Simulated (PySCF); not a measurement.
Compound: C₂F₆S.
Bonds: F1–C2, C2–F3, C2–F4, C2–S5, S5–C6, C6–F7, C6–F8, C6–F9.

Computed, not measured: PBE0-D3(BJ)/def2-TZVP geometry optimisation, gas phase in PySCF.

Task: List the bond lengths, angles and torsions at this level.

Result: 
| bond | length (bohr) |
| --- | --- |
| F1–C2 and 5 like bonds | 2.509 |
| C2–S5, S5–C6 | 3.438 |

Bonds in one row agree within 0.02 bohr and their mean is given. A selection of angles:
| angle | degrees |
| --- | --- |
| F1–C2–F3 | 108.7 |
| F1–C2–F4 | 107.7 |
| F1–C2–S5 | 113.1 |
| F3–C2–S5 | 105.7 |
| C2–S5–C6 | 99.9 |

Dihedral angles: F1–C2–S5–C6 57° (synclinal); C2–S5–C6–F7 -65° (synclinal). The mirror-image conformer, all signs reversed, is as good.

S5 (sulfide sulfur) is bent (angle 99.9°). Of the pairs four or more bonds apart, F1···F7 is among the closest relative to their van der Waals radii: 2.83 Å, 96 % of the sum of Bondi's values.

Point group: near C2v, missed by 0.19 Å at most; the miss may be what the optimiser left on a soft mode (C2 holds within 0.08 Å). Stationary, but not proved a minimum.

The run took 6.7 min wall, 14 min CPU on an Intel Xeon at 2.50 GHz with 2 threads, no GPU, shared host, and the process peaked at 1.4 GiB of memory. These figures are those of the optimisation.
